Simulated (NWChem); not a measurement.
Molecule: C$_{2}$H$_{9}$BS; SMILES of its parts CBC.S

```xyz
13

B     -0.0043    -0.6461     0.4688
H      0.0026    -0.4832     1.6947
C      1.3697    -1.2296    -0.1376
H      1.4365    -2.2984     0.1638
H      2.2933    -0.7437     0.2417
H      1.4077    -1.2217    -1.2498
C     -1.3824    -1.1936    -0.1499
H     -1.4853    -2.2664     0.1278
H     -1.4123    -1.1592    -1.2621
H     -2.2948    -0.6874     0.2327
S      0.1126     1.4036     0.0062
H     -0.1288     1.4137    -1.3408
H     -1.1625     1.8064     0.2806
```
Atoms are numbered in this order, from 1.

Results from NWChem. Pople sets run with spherical d functions. Coordinates come from a PBE-D3(BJ)/def2-SVP optimisation. Atomic charges in e: unrestrained fits to the electrostatic potential beside Mulliken populations; buried atoms are poorly determined by the fit.

Problem. Predict the results for Hartree-Fock/6-31G*. Quantities: ESP B1; Mulliken B1; ESP C3; Mulliken C3; ESP C7; Mulliken C7; ESP S11; Mulliken S11; relative RMS misfit of the potential (%).

Solution. 
```yaml
ESP B1: 0.64
Mulliken B1: 0.27
ESP C3: -0.27
Mulliken C3: -0.66
ESP C7: -0.45
Mulliken C7: -0.65
ESP S11: -0.19
Mulliken S11: -0.06
relative RMS misfit of the potential (%): 30
```
